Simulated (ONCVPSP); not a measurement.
Pseudopotential generation for W: ONCV, PBE, scalar-relativistic.

ONCVPSP 4.0.1 was run on this input:

```
# ATOM AND REFERENCE CONFIGURATION
# atsym  z   nc   nv     iexc    psfile
  W 74.00   12    1        4      upf
#
#   n    l    f
    1    0    2.00
    2    0    2.00
    2    1    6.00
    3    0    2.00
    3    1    6.00
    3    2   10.00
    4    0    2.00
    4    1    6.00
    4    2   10.00
    4    3   14.00
    5    0    2.00
    5    1    6.00
    5    2    4.00
#
# PSEUDOPOTENTIAL AND OPTIMIZATION
# lmax
    2
#
#   l,   rc,      ep,       ncon, nbas, qcut
    0    1.45    0.04    3    8    5.10
    1    1.65    0.13    3    6    5.30
    2    1.85    0.00    3    6    6.10
#
# LOCAL POTENTIAL
# lloc, lpopt,  rc(5),   dvloc0
    4    5    1.20    0.00
#
# VANDERBILT-KLEINMAN-BYLANDER PROJECTORs
# l, nproj, debl
    0    2    1.00
    1    3    0.60
    2    2    1.30
#
# MODEL CORE CHARGE
# icmod, fcfact, rcfact
    1    0.40    0.00
#
# LOG DERIVATIVE ANALYSIS
# epsh1, epsh2, depsh
   -2.00    5.00    0.02
#
# OUTPUT GRID
# rlmax, drl
    6.00    0.01
#
# TEST CONFIGURATIONS
# ncnf
    4
# nvcnf
#   n    l    f
    2
    5    2    4.00
    6    0    2.00
#
    2
    5    2    4.00
    6    0    1.00
#
    1
    5    2    3.00
#
    2
    5    2    4.50
    6    0    1.50
#
```

Command:

```bash
oncvpsp.x < W.dat > W.out
```

Output (shortened: citation, most of the input echo, consistency checks and plot data are left out):

```
ONCVPSP  (Optimized Norm-Conservinng Vanderbilt PSeudopotential)
scalar-relativistic version 4.0.1

#   n    l    f        energy (Ha)
    1    0    2.00    -2.5546126E+03
    2    0    2.00    -4.4140400E+02
    2    1    6.00    -3.8606034E+02
    3    0    2.00    -1.0211384E+02
    3    1    6.00    -8.5727382E+01
    3    2   10.00    -6.6893733E+01
    4    0    2.00    -2.1535836E+01
    4    1    6.00    -1.6161812E+01
    4    2   10.00    -9.3535645E+00
    4    3   14.00    -1.8114346E+00
    5    0    2.00    -3.4967952E+00
    5    1    6.00    -2.1792232E+00
    5    2    4.00    -7.3062511E-01

Reference configufation results
  iterations    28
  all-electron total energy (Ha)   -1.61416107D+04

Begin loop to  construct optimized pseudo wave functions
and semi-local pseudopoentials for all angular momenta

   Wellstate for l =  0  n =  7
     eigenvalue =   0.0400
     asymptotic potential =   0.5400
     half-point radius =  4.4554

   Wellstate for l =  0  n =  7
     eigenvalue =   1.0400
     asymptotic potential =   1.5400
     half-point radius =  2.6591

Calculating optimized projector #   1

 for l=   0

    Fraction of norm inside rc  0.031159
    Optimizing pswf for qcut=   5.09 a_B^-1,  ecut=  12.95 Ha
    Residual kinetic energy error=  1.04D-03 Ha
 ERROR pspot:  first pseudo wave function has node,          program will stop
 ERROR pspot: try changing psp parameters for this l
```

The run stopped because the optimised pseudo-wave of the first projector has a node, so the radial equation cannot be inverted for a potential.

The run took about 0.36 s on one core of a shared server CPU.
